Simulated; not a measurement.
Consider the formal exchange of groups at the Si–N bond: `N[SiH](F)[CH2][AlH2]` + `OC(F)(F)[SiH3]` → `F[SiH]([SiH3])[CH2][AlH2]` + `NC(O)(F)F`.

Gas-phase electronic energies from the program, PBE0-D4/def2-TZVP geometries. CCSD(T)/CBS adds triple-zeta CCSD(T) − MP2 to the extrapolated MP2 energy (def2 sets, frozen cores). DFT in def2-TZVPP. One conformer a species, not always the lowest. Close contacts that the SMILES don't draw, and that count in the energies: Al···F 2.03 Å in `N[SiH](F)[CH2][AlH2]`.

`N[SiH](F)[CH2][AlH2]`:

Cartesian coordinates in Å:
```
N -1.628 -0.452 -1.272
Si -0.089 0.145 -0.929
F 0.945 -1.135 -0.432
C 0.108 1.089 0.614
Al 1.204 -0.381 1.433
H -2.313 -0.622 -0.554
H -1.850 -0.922 -2.133
H 0.562 0.551 -2.191
H -0.834 1.327 1.109
H 0.680 2.008 0.471
H 0.441 -1.430 2.352
H 2.775 -0.177 1.532
```

`OC(F)(F)[SiH3]`:

Z-matrix (Å, degrees):
```
C
F 1 1.371
F 1 1.371 2 104.2
O 1 1.352 2 110.0 3 -117.8
Si 1 1.928 2 110.6 3 119.0
H 4 0.968 1 108.9 2 57.1
H 5 1.481 1 108.0 2 -177.2
H 5 1.481 1 108.0 2 62.4
H 5 1.481 1 107.1 2 -57.4
```

`F[SiH]([SiH3])[CH2][AlH2]`:

```xyz
13

F    -0.140   -2.536    1.347
Si   -0.536   -1.248    0.475
Si   -0.049    0.740    1.627
C     0.420   -0.979   -1.064
Al    0.193    0.955   -1.474
H    -1.995   -1.330    0.211
H     0.128    1.711    0.457
H     1.274    0.764    2.303
H    -1.080    1.376    2.484
H     1.489   -1.150   -0.900
H     0.084   -1.615   -1.889
H     1.482    1.826   -1.784
H    -1.270    1.486   -1.795
```

`NC(O)(F)F`:

```xyz
8

N     0.981    0.434   -0.501
C    -0.052    0.008    0.345
O    -1.098   -0.569   -0.317
F     0.445   -0.875    1.248
F    -0.508    1.066    1.062
H     0.634    1.122   -1.156
H     1.363   -0.353   -1.008
H    -1.765   -0.833    0.328
```

Question: Is it downhill or uphill in electronic energy at CCSD(T)/CBS, and by how much? (An estimate is asked.)

Answer: The calculation gave: Uphill: ΔE = +0.96 eV.

Question: What do these levels give: PBE0-D4, r2SCAN, CCSD(T)/def2-TZVPP, HF/def2-QZVPP, MP2/def2-QZVPP, CCSD/CBS(def2)? (Estimate.)

Answer: The calculation gave: PBE0-D4 0.72, r2SCAN 0.86, CCSD(T)/def2-TZVPP 0.89, HF/def2-QZVPP 1.00, MP2/def2-QZVPP 1.04, CCSD/CBS(def2) 0.97 eV.

Largest T1 diagnostic among the species: 0.013.

The D4 term adds −0.04 eV with B3LYP and −0.02 eV with PBE0; it sums over pairs of atoms, weighted by their polarisabilities, and B3LYP, whose exchange is more repulsive, gets the larger term.

B3LYP here is the variant with VWN-RPA as its local correlation; programs differ in this.

Wall times of runs on species here (8 to 13 atoms): PBE0-D4/def2-TZVPP single point (4 runs), 1.3 to 6 s each on 2 to 4 threads; MP2/def2-QZVPP single point (4 runs), 8.5 to 40 s each on 2 to 4 threads; PBE0-D4/def2-TZVP relaxation (4 runs), 16 to 50 s each on 2 to 4 threads; PBE0-D4/def2-TZVP vibrational analysis, 1.8 min on 2 threads; CCSD(T)/def2-TZVPP single point (4 runs), 51 s to 5.5 min each on 2 to 4 threads. They ran on AMD EPYC 9R45 or Arm Neoverse V1. The hosts were shared, so the times are rough. The program was a development build.
